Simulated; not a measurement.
Species: HTe (charge +1, triplet). 
Structure (B3LYP-D3(BJ)/def2-TZVP minimum search):
```xyz
2

Te     0.0000     0.0000    -0.0316
H      0.0000     0.0000     1.6435
```
Charge +1, spin multiplicity 3.

Wanted: vertical electron affinity (to the doublet state of charge +0; a negative value means that the extra electron is unbound and the number depends on the basis; each state is the SCF solution reached for its spin), in eV. Frozen core in correlated methods unless marked; unrestricted references for open shells; no spin-orbit coupling. The frozen core is the preceding noble-gas configuration, with the filled d and f shells of earlier blocks. In def2 rows, elements after Kr have scalar-relativistic effective core potentials. CBS(X,Y): correlation extrapolated as X^-3; Hartree-Fock from the larger set.

```
level                                 program  vertical electron affinity (eV)
------------------------------------  -------  -------------------------------
SVWN5/def2-TZVPD                      unnamed                                ?
PBE/def2-TZVPD                        unnamed                             8.84
r2SCAN/def2-TZVPD                     unnamed                                ?
B3LYP/def2-TZVPD                      unnamed                             8.97
PBE0/def2-TZVPD                       unnamed                             8.85
BHLYP/def2-TZVPD                      unnamed                             8.82
CAM-B3LYP/def2-TZVPD                  unnamed                             8.98
wB97M-V/def2-TZVPD                    unnamed                             8.86
wB97X-V/def2-TZVPD                    unnamed                             8.96
wB97X/def2-TZVPD                      unnamed                             9.00
CCSD/def2-SVPD                        unnamed                                ?
CCSD/def2-TZVPPD                      unnamed                                ?
CCSD/def2-QZVPPD                      unnamed                             8.76
CCSD/CBS(def2-TZVPPD,def2-QZVPPD)     unnamed                             8.85
CCSD(T)/def2-SVPD                     unnamed                                ?
CCSD(T)/def2-TZVPPD                   unnamed                             8.69
CCSD(T)/def2-QZVPPD                   unnamed                             8.82
CCSD(T)/CBS(def2-TZVPPD,def2-QZVPPD)  unnamed                             8.91
```

Q: Complete the blanks.

A: 
- SVWN5/def2-TZVPD, vertical electron affinity (eV): 9.10
- r2SCAN/def2-TZVPD, vertical electron affinity (eV): 8.83
- CCSD/def2-SVPD, vertical electron affinity (eV): 8.43
- CCSD/def2-TZVPPD, vertical electron affinity (eV): 8.65
- CCSD(T)/def2-SVPD, vertical electron affinity (eV): 8.46
